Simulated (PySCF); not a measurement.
Several orderings of computed values.

Species are written as SMILES; each is one conformer at its optimised geometry, gas phase, non-relativistic unless stated; the electronic structure was computed with PySCF and density fitting.

Dipoles, sizes and rotational constants follow the conformer. The torsions of the flexible species, by atom-mapped SMILES:
- `[CH3:1][O:2][C@H:3]([CH2:4][F:5])[O:6][CH2:7][F:8]`: C1–O2–C3–C4 -75°, O2–C3–C4–F5 86°, O2–C3–O6–C7 -63°, C3–O6–C7–F8 -72°
- `[CH3:1][O:2][C@@H:3]([F:4])[CH2:5][O:6][CH2:7][F:8]`: C1–O2–C3–F4 67°, O2–C3–C5–O6 163°, C3–C5–O6–C7 86°, C5–O6–C7–F8 71°
- `[CH2:1]=[C:2]([Cl:3])[C@@H:4]1[CH2:5][S:6][SiH2:7]1`: C1–C2–C4–C5 -128°
- `[CH3:1][CH:2]([O:3][CH2:4][F:5])[O:6][CH2:7][F:8]`: C1–C2–O3–C4 -178°, C2–O3–C4–F5 -64°, C1–C2–O6–C7 -110°, C2–O6–C7–F8 70°
- `[CH3:1][CH2:2][O:3][C:4]([F:5])([F:6])[O:7][CH3:8]`: C1–C2–O3–C4 93°, C2–O3–C4–F5 61°, O3–C4–O7–C8 -54°
- `[CH2:1]=[CH:2]/[CH:3]=[CH:4]\[N:5]([SiH3:6])[SiH3:7]`: C1–C2–C3–C4 175°, C3–C4–N5–Si6 143°
- `[O:1]=[C:2]([Cl:3])[c:4]1[cH:5][cH:6][c:7]([Cl:8])[o:9]1`: O1–C2–C4–C5 0°
- `[Cl:1][SiH2:2][S:3][CH2:4][CH:5]1[CH:6]=[CH:7]1`: Cl1–Si2–S3–C4 15°, Si2–S3–C4–C5 -87°, S3–C4–C5–C6 -79°
- `[CH3:1][O:2][c:3]1[o:4][c:5]([F:6])[c:7]([CH3:8])[p:9]1`: C1–O2–C3–O4 0°
- `[CH3:1][C@H:2]([C:3]#[N:4])[CH:5]([SiH3:6])[SiH3:7]`: C1–C2–C5–Si6 -174°

The conformers of `O[Si@]1([SiH3])O[SiH2][SiH2][SiH2]1` aren't listed.

(1) Rank by lowest singlet excitation, highest first (TDDFT CAM-B3LYP/def2-SVPD at GFN2-xTB geometries).
A. `CO[C@H](CF)OCF`
B. `CCOC(F)(F)OC`
C. `C=C(Cl)[C@@H]1CS[SiH2]1`
D. `CC(OCF)OCF`
E. `C=C/C=C\N([SiH3])[SiH3]`
F. `O[Si@]1([SiH3])O[SiH2][SiH2][SiH2]1`
G. `CO[C@@H](F)COCF`

(2) Rank by dipole moment, lowest first (CAM-B3LYP/def2-SVPD at GFN2-xTB geometries).
A. `CCOC(F)(F)OC`
B. `O=C(Cl)c1ccc(Cl)o1`
C. `C=C/C=C\N([SiH3])[SiH3]`
D. `C(F)OC[C@@H](OC)F`

(3) Rank by HOMO energy, highest first (CAM-B3LYP/def2-SVPD at GFN2-xTB geometries).
A. `CCOC(F)(F)OC`
B. `ClC(c1oc(cc1)Cl)=O`
C. `Cl[SiH2]SCC1C=C1`
D. `FCOC(C)OCF`
E. `O[Si@]1([SiH3])O[SiH2][SiH2][SiH2]1`
F. `CO[C@H](CF)OCF`
G. `CO[C@@H](F)COCF`
H. `C=C/C=C\N([SiH3])[SiH3]`

(4) Rank by HOMO–LUMO gap, highest first (CAM-B3LYP/def2-SVPD at GFN2-xTB geometries).
A. `Cl[SiH2]SCC1C=C1`
B. `CC(OCF)OCF`
C. `CO[C@@H](F)COCF`
D. `C=C/C=C\N([SiH3])[SiH3]`
E. `O([C@H](CF)OCF)C`
F. `COc1oc(F)c(C)p1`

(5) By how much do the two ends of that ranking differ?

(6) Rank by smallest rotational constant, lowest first (GFN2-xTB).
A. `C=C(Cl)[C@@H]1CS[SiH2]1`
B. `Cl[SiH2]SCC1C=C1`
C. `C[C@H](C#N)C([SiH3])[SiH3]`
D. `CO[C@H](CF)OCF`
E. `O=C(Cl)c1ccc(Cl)o1`
F. `CCOC(F)(F)OC`
G. `CO[C@@H](F)COCF`

(7) Give the two extremes of that set in cm⁻¹.

(8) Rank by electronic spatial extent ⟨r²⟩ about the centre of nuclear charge, highest first (CAM-B3LYP/def2-SVPD at GFN2-xTB geometries).
A. `CO[C@H](CF)OCF`
B. `O=C(Cl)c1ccc(Cl)o1`
C. `CO[C@@H](F)COCF`
D. `COc1oc(F)c(C)p1`
E. `COC(OCC)(F)F`
F. `C(/C=C)=C/N([SiH3])[SiH3]`
G. `C=C(Cl)[C@@H]1CS[SiH2]1`
H. `CC(OCF)OCF`

Results:

(1) B (8.67 eV), D (8.57 eV), G (8.30 eV), A (7.76 eV), F (5.26 eV), C (5.15 eV), E (4.93 eV).

(2) C (0.75 D), A (2.51 D), D (2.86 D), B (3.84 D).

(3) H (-7.17 eV), C (-8.11 eV), E (-8.55 eV), B (-8.75 eV), F (-9.49 eV), G (-10.02 eV), D (-10.21 eV), A (-10.31 eV).

(4) B (11.49 eV), C (11.28 eV), E (10.79 eV), A (8.53 eV), F (7.72 eV), D (7.47 eV).

(5) By 4.02 eV, between `CC(OCF)OCF` and `C=C/C=C\N([SiH3])[SiH3]`.

(6) E (0.543 GHz), B (0.715 GHz), G (0.867 GHz), A (0.933 GHz), D (1.024 GHz), C (1.138 GHz), F (1.328 GHz).

(7) `O=C(Cl)c1ccc(Cl)o1`: 0.0181 cm⁻¹; `CCOC(F)(F)OC`: 0.0443 cm⁻¹.

(8) B (1814 bohr²), F (1471 bohr²), D (1441 bohr²), G (1349 bohr²), C (1295 bohr²), A (1133 bohr²), H (1105 bohr²), E (1004 bohr²).

Time and hardware: 11 timed runs behind this (inputs of 11 to 18 atoms) took 42 s to 1.9 min of wall time each (median 71 s), on one thread of various Arm Neoverse and Intel Xeon processors (where recorded). Some hosts were shared with other jobs.
